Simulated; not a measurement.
Lr53+, configuration [Kr] 4d10 4f3 6d1 (not the ground configuration). All-electron calculation, scalar-relativistic Kohn-Sham, PBE, spin-unpolarised, spherical densities, finite nucleus; Fermi nuclear charge, rms radius 5.95 fm (estimated from 0.836 A^(1/3) + 0.57 fm). Program: a radial shooting solver on a logarithmic mesh with Libxc functionals.

Normalised radial functions P(r) = r R(r), r in bohr:

r               3p      3d       4p
0.0005603   0.0135  0.0000   0.0078
0.0008358   0.0252  0.0001   0.0145
0.001257    0.0474  0.0003   0.0273
0.001875    0.0876  0.0009   0.0505
0.00282     0.1627  0.0027   0.0938
0.004207    0.2935  0.0076   0.1690
0.006326    0.5203  0.0217   0.2989
0.009513    0.8756  0.0603   0.5010
0.01419     1.3387  0.1585   0.7594
0.02134     1.7730  0.3975   0.9848
0.03184     1.7528  0.8862   0.9155
0.04788     0.7017  1.7216   0.2177
0.07142    -1.3320  2.6489  -0.9429
0.1074     -2.9611  2.9720  -1.3292
0.1602     -2.4921  2.1073   0.2902
0.241      -0.8805  0.7614   2.1742
0.3595     -0.1073  0.1092   1.6308
0.5406     -0.0026  0.0037   0.3371
0.8064     0.0000  0.0000   0.0146
1.213      0.0000  0.0000   0.0001
1.809      0.0000  0.0000   0.0000

3p: eigenvalue -8770.9 eV, 1 radial node at r = 0.0558 bohr, <r> = 0.130 bohr, 90 % of the charge inside 0.195 bohr. 3d: eigenvalue -7563.8 eV, 0 radial nodes, <r> = 0.119 bohr, 90 % of the charge inside 0.183 bohr. 4p: eigenvalue -3921.3 eV, 2 radial nodes at r = 0.0519, 0.152 bohr, <r> = 0.274 bohr, 90 % of the charge inside 0.391 bohr.

The run behind this took 0.12 s of wall time on one thread (processor not recorded).
